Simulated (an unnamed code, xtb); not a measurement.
One start relaxed at several levels (xtb for GFN2-xTB, else the unnamed code in def2-TZVP; correlated levels with the program's default frozen cores; the unnamed code runs restricted): Al(Me)2Cl (intended: SMILES [CH3][Al]([CH3])[Cl]), reference geometry (rough xTB geometry).

```xyz
10

Al    -0.5050    -0.4566     0.1012
C     -0.3513     0.4295    -1.6823
H      0.6933     0.6327    -1.9314
H     -0.8666     1.3951    -1.7074
H     -0.7744    -0.1683    -2.4954
C      0.7525    -0.0676     1.5999
H      1.6220    -0.7328     1.5891
H      0.2911    -0.1813     2.5850
H      1.1453     0.9503     1.5366
Cl    -2.0069    -1.8009     0.4048
```
Charge 0, spin multiplicity 1.

MP2 started from a stationary point reached with PBE0/def2-TZVP. Bonds are judged by distance (1.2 times the sum of covalent radii, 1.32 for bridging hydrogen, 1.5 where pieces are held stiffly; atoms across a flat four-ring of two O, N, S or halogen bridges, and doubly bridged s-block atoms, are not joined).

```tsv
level	first stationary point	lowering from it (kcal/mol)	final structure	point group	Al–C bonds (Å)	Al–Cl bonds (Å)	C–H bonds (Å)	lowest mode (cm⁻¹)	rough cost (core-s, shared machine)
GFN2-xTB	minimum	0.0	same bonds	C2v	1.993 to 1.994	2.039	1.092 to 1.095	30	-
PBE	very flat minimum (lowest mode 5 cm⁻¹; its symmetry is not resolved)	0.0	same bonds	C2	1.956	2.131	1.100 to 1.103	5	300
PBE0	very flat minimum (lowest mode 9i cm⁻¹; its symmetry is not resolved)	0.0	same bonds	C2	1.944	2.115	1.093 to 1.096	9i	400
MP2	minimum	0.0	same bonds	C2	1.948	2.117	1.092 to 1.095	31	1000 (from a pre-relaxed start)
```
